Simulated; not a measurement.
Reactions of `CC[SiH2][SnH3]`.

Gas-phase electronic energies from the program, PBE0-D4/def2-TZVP geometries. CBS: MP2 limit from def2 TZ/QZ plus the TZ coupled-cluster correction, frozen cores. This one scheme is used for every species. def2 core potentials past Kr. For Br, Sn outer-core shells are correlated without core-valence functions, which leaves a few kJ/mol of doubt a bond. Scalar relativity is left out up to krypton. One conformer a species, not always the lowest.

(1) Order these by ΔE at CCSD(T)/CBS, lowest first. (Best estimate.)
A. `CC[SiH2][SnH3]` + `C#[C][AlH][CH3]` → `[CH3][AlH][SiH2][SnH3]` + `C#CCC`
B. `CC[SiH2][SnH3]` → `C[CH2][SnH2][SiH3]`
C. `CC[SiH2][SnH3]` + `C[SiH2][AlH][F]` → `C[SiH2][AlH][SnH3]` + `CC[SiH2]F`
D. `CC[SiH2][SnH3]` + HBr → `CC[SiH2]Br` + `[SnH4]`
E. `CC[SiH2][SnH3]` + `NS` → `N[SiH2][SnH3]` + `CCS`
F. `CC[SiH2][SnH3]` → `C[SiH](C)[SnH3]`
G. `CC[SiH2][SnH3]` + H₂ → `[SiH3][SnH3]` + ethane
H. `CC[SiH2][SnH3]` → `[CH3][SnH2][CH2][SiH3]`

Largest T1 diagnostic: 0.013, for `[SnH4]`.

## Answers

(1) E (-102.0 kJ/mol), D (-68.7 kJ/mol), F (-50.6 kJ/mol), G (-27.7 kJ/mol), H (-4.7 kJ/mol), B (+11.8 kJ/mol), C (+33.0 kJ/mol), A (+62.1 kJ/mol).

Wall-clock times of runs on species here: PBE0-D4/def2-TZVP vibrational analysis (13 runs), 0.15 s to 3.2 min each. They ran on 2 to 4 threads of various AMD EPYC, Arm Neoverse and Intel Xeon processors (where recorded), plus one NVIDIA H100 GPU for one of the runs. Some shared hosts and GPUs; development build.
